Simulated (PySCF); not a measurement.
A series of related molecules.

All values: PBE0/pcSseg-1 (PySCF) at GFN2-xTB geometries, gas phase, one conformer each.

Question: Rank by dipole moment, highest first.
A. `[CH2:1]=[C:2]([CH:3]=[O:4])[C@@H:5]1[SiH2:6][C@@H:7]1[O:8][CH3:9]` with C1–C2–C3–O4 157°, C1–C2–C5–Si6 -153°, Si6–C7–O8–C9 64°
B. `[CH2:1]=[C:2]([CH3:3])[O:4][C@@H:5]1[SiH2:6][C@H:7]1[O:8][CH3:9]` with C1–C2–O4–C5 1°, C2–O4–C5–Si6 149°, Si6–C7–O8–C9 -84°
C. `[CH2:1]=[C:2]([CH3:3])[C@@:4]1([F:5])[SiH2:6][C@@H:7]1[O:8][CH3:9]` with C1–C2–C4–F5 175°, Si6–C7–O8–C9 -153°
D. `[CH2:1]=[C:2]([CH3:3])[C@@H:4]1[SiH2:5][C@H:6]1[O:7][CH3:8]` with C1–C2–C4–Si5 50°, Si5–C6–O7–C8 152°
E. `[CH2:1]=[C:2]([CH3:3])[C@@H:4]1[SiH2:5][C@@H:6]1[O:7][CH2:8][CH3:9]` with C1–C2–C4–Si5 -154°, Si5–C6–O7–C8 -155°, C6–O7–C8–C9 176°

Answer: B (1.66 D), A (1.44 D), C (1.14 D), D (0.79 D), E (0.53 D).

Question: Rank by HOMO–LUMO gap, highest first.
A. `C([C@H]1[C@@H](OC)[SiH2]1)(C=O)=C`
B. `CSC([C@H]1[C@@H](OC)[SiH2]1)=C`
C. `[C@H]1(OC)[C@H](C(=C)C)[SiH2]1`
D. `C=C(C)[C@@]1(F)[SiH2][C@@H]1OC`
E. `C=C(C)C[C@@H]1[SiH2][C@@H]1OC`
F. `C=C(C)O[C@@H]1[SiH2][C@H]1OC`

Answer: E (6.95 eV), F (6.60 eV), C (6.13 eV), D (5.91 eV), B (5.73 eV), A (4.66 eV).

Question: Rank by LUMO energy, highest first.
A. `C=C(C=O)[C@@H]1[SiH2][C@@H]1OC`
B. `C=C(C)[C@@]1(F)[SiH2][C@@H]1OC`
C. `C=C(C)O[C@@H]1[SiH2][C@H]1OC`
D. `C=C(SC)[C@@H]1[SiH2][C@@H]1OC`
E. `C=C(C)[C@@H]1[SiH2][C@H]1O[SiH2]C`
F. `C=C(C)[C@@H]1C[C@@H]1OC`

Answer: F (0.60 eV), C (0.11 eV), D (-0.11 eV), E (-0.25 eV), B (-0.42 eV), A (-1.80 eV).

All values together:

| SMILES | change | formula | μ (D) | HOMO (eV) | LUMO (eV) | lowest IAO charge (e) | highest IAO charge (e) | lowest Hirshfeld charge (e) | highest Hirshfeld charge (e) |
| --- | --- | --- | --- | --- | --- | --- | --- | --- | --- |
| C=C(C)[C@@H]1[SiH2][C@H]1OC | parent | C6H12OSi | 0.79 | -6.33 | -0.20 | -0.420 (C) | +0.645 (Si) | -0.142 (O) | +0.307 (Si) |
| C=C(SC)[C@@H]1[SiH2][C@@H]1OC | S inserted into a C-C bond | C6H12OSSi | 1.32 | -5.85 | -0.11 | -0.516 (C) | +0.563 (Si) | -0.141 (C) | +0.269 (Si) |
| C=C(C)[C@@H]1[SiH2][C@@H]1OCC | CH2 inserted into a O-C bond | C7H14OSi | 0.53 | -6.27 | -0.04 | -0.430 (C) | +0.623 (Si) | -0.128 (C) | +0.301 (Si) |
| C=C(C)O[C@@H]1[SiH2][C@H]1OC | O inserted into a C-C bond | C6H12O2Si | 1.66 | -6.49 | 0.11 | -0.435 (C) | +0.586 (Si) | -0.161 (C) | +0.285 (Si) |
| C=C(C)[C@@]1(F)[SiH2][C@@H]1OC | H on C replaced by F | C6H11FOSi | 1.14 | -6.33 | -0.42 | -0.418 (C) | +0.634 (Si) | -0.139 (O) | +0.302 (Si) |
| C=C(C)[C@@H]1[SiH2][C@H]1O[SiH2]C | SiH2 inserted into a O-C bond | C6H14OSi2 | 1.08 | -6.41 | -0.25 | -0.744 (C) | +1.014 (Si) | -0.220 (O) | +0.404 (Si) |
| C=C(C=O)[C@@H]1[SiH2][C@@H]1OC | CH2 replaced by C=O | C6H10O2Si | 1.44 | -6.47 | -1.80 | -0.399 (O) | +0.611 (Si) | -0.166 (O) | +0.270 (Si) |
| C=C(C)C[C@@H]1[SiH2][C@@H]1OC | CH2 inserted into a C-C bond | C7H14OSi | 1.47 | -6.58 | 0.37 | -0.424 (C) | +0.617 (Si) | -0.136 (O) | +0.290 (Si) |
| C=C(C)[C@@H]1C[C@@H]1OC | Si replaced by C | C7H12O | 1.45 | -6.78 | 0.60 | -0.425 (C) | +0.162 (H) | -0.126 (O) | +0.051 (H) |
| C=C(C)[C@@H]1[SiH2][C@H]1SC | O replaced by S | C6H12SSi | 1.21 | -6.12 | -0.36 | -0.505 (C) | +0.652 (Si) | -0.134 (C) | +0.312 (Si) |

Conformers: `[CH2:1]=[C:2]([CH3:3])[C@@H:4]1[SiH2:5][C@H:6]1[O:7][CH3:8]` with C1–C2–C4–Si5 50°, Si5–C6–O7–C8 152°; `[CH2:1]=[C:2]([S:3][CH3:4])[C@@H:5]1[SiH2:6][C@@H:7]1[O:8][CH3:9]` with C1–C2–S3–C4 24°, C1–C2–C5–Si6 -137°, Si6–C7–O8–C9 75°; `[CH2:1]=[C:2]([CH3:3])[C@@H:4]1[SiH2:5][C@@H:6]1[O:7][CH2:8][CH3:9]` with C1–C2–C4–Si5 -154°, Si5–C6–O7–C8 -155°, C6–O7–C8–C9 176°; `[CH2:1]=[C:2]([CH3:3])[O:4][C@@H:5]1[SiH2:6][C@H:7]1[O:8][CH3:9]` with C1–C2–O4–C5 1°, C2–O4–C5–Si6 149°, Si6–C7–O8–C9 -84°; `[CH2:1]=[C:2]([CH3:3])[C@@:4]1([F:5])[SiH2:6][C@@H:7]1[O:8][CH3:9]` with C1–C2–C4–F5 175°, Si6–C7–O8–C9 -153°; `[CH2:1]=[C:2]([CH3:3])[C@@H:4]1[SiH2:5][C@H:6]1[O:7][SiH2:8][CH3:9]` with C1–C2–C4–Si5 48°, Si5–C6–O7–Si8 159°, C6–O7–Si8–C9 -55°; `[CH2:1]=[C:2]([CH:3]=[O:4])[C@@H:5]1[SiH2:6][C@@H:7]1[O:8][CH3:9]` with C1–C2–C3–O4 157°, C1–C2–C5–Si6 -153°, Si6–C7–O8–C9 64°; `[CH2:1]=[C:2]([CH3:3])[CH2:4][C@@H:5]1[SiH2:6][C@@H:7]1[O:8][CH3:9]` with C1–C2–C4–C5 101°, C2–C4–C5–Si6 -74°, Si6–C7–O8–C9 -163°; `[CH2:1]=[C:2]([CH3:3])[C@@H:4]1[CH2:5][C@@H:6]1[O:7][CH3:8]` with C1–C2–C4–C5 -38°, C5–C6–O7–C8 80°; `[CH2:1]=[C:2]([CH3:3])[C@@H:4]1[SiH2:5][C@H:6]1[S:7][CH3:8]` with C1–C2–C4–Si5 50°, Si5–C6–S7–C8 152°.

Question: Give the shifts from the parent, `C=C(C)[C@@H]1[SiH2][C@H]1OC`.

Answer: 
| SMILES | change in μ (D) | change in HOMO (eV) | change in LUMO (eV) |
| --- | --- | --- | --- |
| C=C(SC)[C@@H]1[SiH2][C@@H]1OC | +0.53 | +0.48 | +0.09 |
| C=C(C)[C@@H]1[SiH2][C@@H]1OCC | -0.26 | +0.06 | +0.16 |
| C=C(C)O[C@@H]1[SiH2][C@H]1OC | +0.87 | -0.16 | +0.31 |
| C=C(C)[C@@]1(F)[SiH2][C@@H]1OC | +0.35 | 0.00 | -0.22 |
| C=C(C)[C@@H]1[SiH2][C@H]1O[SiH2]C | +0.29 | -0.08 | -0.05 |
| C=C(C=O)[C@@H]1[SiH2][C@@H]1OC | +0.65 | -0.14 | -1.60 |
| C=C(C)C[C@@H]1[SiH2][C@@H]1OC | +0.68 | -0.25 | +0.57 |
| C=C(C)[C@@H]1C[C@@H]1OC | +0.66 | -0.45 | +0.80 |
| C=C(C)[C@@H]1[SiH2][C@H]1SC | +0.42 | +0.21 | -0.16 |

Timing: 10 timed runs behind this (PBE0/pcSseg-1 NMR shielding; inputs of 19 to 23 atoms) needed 90 s to 3.1 min of wall time each (median 2.5 min), on one thread of Intel Xeon at 2.5 GHz. The hosts were shared with other jobs.
